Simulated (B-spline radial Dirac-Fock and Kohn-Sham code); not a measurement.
Magnetic form factor of the 3d shell of Th⁷⁰⁺

System: thorium as Th⁷⁰⁺, [Ar] 3d2.

These are calculated numbers from a radial atomic solver; the model is configuration-average Dirac-Fock orbitals. ⟨j_K⟩ is the integral of the 3d radial density with the spherical Bessel function j_K(4πsr), s = sin θ/λ.

```tsv
s (Å⁻¹)	⟨j0⟩	⟨j2⟩	⟨j4⟩
0	1.0000	0.0000	0.0000
0.05	0.9996	0.0001	0.0000
0.06	0.9995	0.0002	0.0000
0.08	0.9991	0.0004	0.0000
0.1	0.9985	0.0006	0.0000
0.12	0.9979	0.0008	0.0000
0.15	0.9967	0.0013	0.0000
0.19	0.9948	0.0021	0.0000
0.25	0.9909	0.0036	0.0000
0.31	0.9861	0.0055	0.0000
0.39	0.9781	0.0087	0.0000
0.5	0.9642	0.0142	0.0001
0.63	0.9438	0.0222	0.0002
0.8	0.9109	0.0349	0.0005
1.02	0.8592	0.0545	0.0013
1.29	0.7845	0.0818	0.0032
```

Radial moments of the shell: ⟨r²⟩ = 0.01978, ⟨r⁴⟩ = 0.0006508, ⟨r⁶⟩ = 3.212e-05 in powers of bohr.
